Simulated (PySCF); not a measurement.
NICS in isomers of C7H8P2.

Probes without a nucleus sit at each ring's centroid and 1 Å off its mean plane on both sides; NICS is minus the shielding there, NICSzz its component along the normal. Level: GIAO PBE0/pcSseg-1 (PySCF, non-relativistic, gas phase) on the PBE0-D3(BJ)/def2-SVP geometries, one conformer each. Atom numbers follow the mapped SMILES.

**Question.** Order these rings by mean NICS(1)zz, lowest (most negative) first (ppm).
A. ring C4–C5–C6–C7–C8–C9 in `[H]/[P:1]=[P:2]/[CH2:3][c:4]1[cH:5][cH:6][cH:7][cH:8][cH:9]1`
B. ring C3–C4–C5–P6–C7–P9 in `[CH2:1]=[CH:2][c:3]1[cH:4][cH:5][p:6][c:7]([CH3:8])[p:9]1`
C. ring C1–C2–P3–C4–C8–P9 in `[cH:1]1[cH:2][p:3][c:4]([CH:5]2[CH2:6][CH2:7]2)[cH:8][p:9]1`

**Answer.** A (-27.9), C (-23.1), B (-22.1).

```tsv
SMILES	ring	NICS(0)	NICS(1)	NICS(1)zz	HOMA	rms pucker (Å)	ring atoms with four or more neighbours
[H]/P=P/Cc1ccccc1	6-membered carbocycle; formal bonds all aromatic	-8.5	-11.1	-27.9	0.98	0.00	0
c1cpc(C2CC2)cp1	6-membered ring with 2 P; formal bonds all aromatic	-6.2	-9.6	-23.1	0.83	0.00	0
C=Cc1ccpc(C)p1	6-membered ring with 2 P; formal bonds all aromatic	-6.0	-9.3	-22.1	0.83	0.01	0
```

NICS(0) gives the same order. The isotropic NICS(1) gives the same order. HOMA uses Krygowski's 1993 parameters. NICS(1) and NICS(1)zz are means over the two faces.

Cost: 3 timed runs behind this (PBE0/pcSseg-1 NMR shielding; inputs of 17 atoms) needed 40 to 56 s of wall time each, on one thread of Arm Neoverse V1. The hosts were shared with other jobs.
